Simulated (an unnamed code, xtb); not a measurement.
One start relaxed at several levels (xtb for GFN2-xTB, else the unnamed code in def2-SVP; the unnamed code runs restricted): Si(Vi)(OMe)3, ligands placed rigidly round Si3: trigonal monopyramidal.

```xyz
21

C     -0.3615     2.2201     1.5631
C      0.3915     1.3168     0.9561
Si    -0.1908     0.0824    -0.3432
O     -0.2774     1.2901    -1.4517
C      0.5863     1.5250    -2.5291
O     -1.4818    -0.2723     0.5724
C     -1.8978    -1.5278     1.0357
O      1.1849    -0.7557    -0.1635
C      1.3572    -2.1260     0.0694
H     -1.4096     2.3044     1.3340
H      0.0299     2.9005     2.3045
H      1.4431     1.2709     1.2206
H      0.2401     2.4229    -3.0415
H      1.6118     1.6749    -2.1816
H      0.5800     0.6815    -3.2246
H     -1.2021    -1.9037     1.7875
H     -1.9553    -2.2517     0.2195
H     -2.8868    -1.4045     1.4812
H      0.8980    -2.4143     1.0183
H      2.4300    -2.3190     0.1078
H      0.9104    -2.7146    -0.7347
```
Charge 0, spin multiplicity 1.

Bonds are judged by distance (1.2 times the sum of covalent radii, 1.32 for bridging hydrogen, 1.5 where pieces are held stiffly; atoms across a flat four-ring of two O, N, S or halogen bridges, and doubly bridged s-block atoms, are not joined).

| level | first stationary point | lowering from it (kcal/mol) | final structure | point group | C–C bonds (Å) | C–O bonds (Å) | C–Si bonds (Å) | lowest mode (cm⁻¹) | rough cost (core-s, shared machine) |
|---|---|---|---|---|---|---|---|---|---|
| GFN2-xTB | very flat minimum (lowest mode 11 cm⁻¹; its symmetry is not resolved) | 0.0 | same bonds, four-coordinate with largest angles of 115° and 115° | C1 | 1.325 | 1.396 to 1.400 | 1.897 | 11 | - |
| PBE | minimum | 0.0 | same bonds, tetrahedral | C1 | 1.350 | 1.413 to 1.418 | 1.866 | 41 | 2000 |
| PBE0 | minimum | 0.0 | same bonds, tetrahedral | C1 | 1.339 | 1.399 to 1.403 | 1.855 | 36 | 3000 |

GFN2-xTB: Another start of this set ends 1.67 kcal/mol lower at this level (four-coordinate with largest angles of 116° and 115°; that end against this one: another conformation, C–O–Si–C torsions 53/68/168° against 37/66/76°; C1).
PBE: Another start of this set ends 1.42 kcal/mol lower at this level (tetrahedral; that end against this one: another conformation, C–C–Si–O torsions 2/116/126° against 25/90/148°; C1).
PBE0: Another start of this set ends 1.59 kcal/mol lower at this level (tetrahedral; that end against this one: another conformation, C–C–Si–O torsions 2/116/126° against 23/93/145°; C1).
